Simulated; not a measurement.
The numbers below are computed, except where a source is named.
Kr I, 36 electrons, occupied as [Ar] 3d10 4s2 4p4 4f2 (not the ground configuration). Code: a radial shooting solver on a logarithmic mesh with Libxc functionals. Model: scalar-relativistic Kohn-Sham, PBEsol, spin-polarised, spherical densities, finite nucleus; open shells are filled with parallel spins first; Fermi nuclear charge, rms radius 4.1884 fm.

Local quantities along the radius. ELF = 1/(1 + alpha^2) is the electron localisation function; alpha = (tau - tau_W)/tau_unif compares the Pauli kinetic energy density with that of the uniform gas (summed over spins); -r V(r) is the screened charge that the Kohn-Sham potential of spin up presents (atomic units). tau is taken from the large components.

r (bohr)    ELF    alpha  -r V(r)
0.001398  1.000  0.01973    35.81
0.001641  1.000  0.01967    35.77
0.001926  1.000  0.01977    35.73
0.00226   1.000  0.02002    35.67
0.002652  1.000  0.02046    35.61
0.003112  1.000  0.02111    35.54
0.003652  1.000  0.02201    35.46
0.004286  0.999  0.02322    35.36
0.00503   0.999  0.02483    35.24
0.005902  0.999  0.02694    35.10
0.006927  0.999  0.02974    34.94
0.008128  0.999  0.03346    34.76
0.009539  0.999  0.03850    34.54
0.01119   0.998  0.04546    34.29
0.01314   0.997  0.05527    34.00
0.01542   0.995  0.06951    33.66
0.01795   0.992  0.08957    33.30
0.02106   0.985   0.1220    32.86
0.02471   0.971   0.1740    32.36
0.029     0.937   0.2601    31.80
0.03403   0.859   0.4047    31.16
0.03994   0.708   0.6417    30.45
0.04687   0.506   0.9885    29.65
0.055     0.349    1.365    28.76
0.06455   0.298    1.536    27.79
0.07574   0.352    1.355    26.74
0.08889   0.499    1.003    25.60
0.1043    0.662   0.7148    24.37
0.1224    0.762   0.5587    23.05
0.1436    0.785   0.5239    21.64
0.1686    0.718   0.6262    20.16
0.1978    0.529   0.9443    18.60
0.2321    0.313    1.480    16.99
0.2724    0.258    1.696    15.35
0.3197    0.389    1.254    13.75
0.3752    0.610   0.7993    12.14
0.4403    0.745   0.5853    10.58
0.5167    0.778   0.5340    9.130
0.6063    0.731   0.6066    7.835
0.7115    0.577   0.8555    6.710
0.8349    0.337    1.403    5.740
0.9798    0.206    1.964    4.923
1.15      0.282    1.594    4.303
1.349     0.566   0.8757    3.790
1.583     0.777   0.5350    3.331
1.858     0.822   0.4656    2.930
2.181     0.763   0.5573    2.568
2.559     0.564   0.8784    2.218
2.979     0.204    1.973    1.921
3.496     0.014    8.394    1.712
4.103     0.002    25.74    1.460
4.814     0.003    17.27    1.488
5.65      0.010    9.935    1.323
6.63      0.021    6.793    1.241
7.78      0.037    5.114    1.164
9.13      0.052    4.252    1.087
10.71     0.059    4.004    1.019
12.57     0.047    4.488   0.9170
14.76     0.024    6.326   0.6455
17.32     0.008    10.82   0.4806
20.32     0.002    21.79   0.4067
23.85     0.000    53.31   0.3153
27.98     0.000    166.6   0.1938

On this mesh the ELF has minima near r = 0.065, 0.27, 0.98, 4.1 bohr, which separate the shells, and maxima near 0.14 (0.78), 0.52 (0.78), 1.9 (0.82).

The run behind this needed 0.28 s of wall time on one thread (processor not recorded).
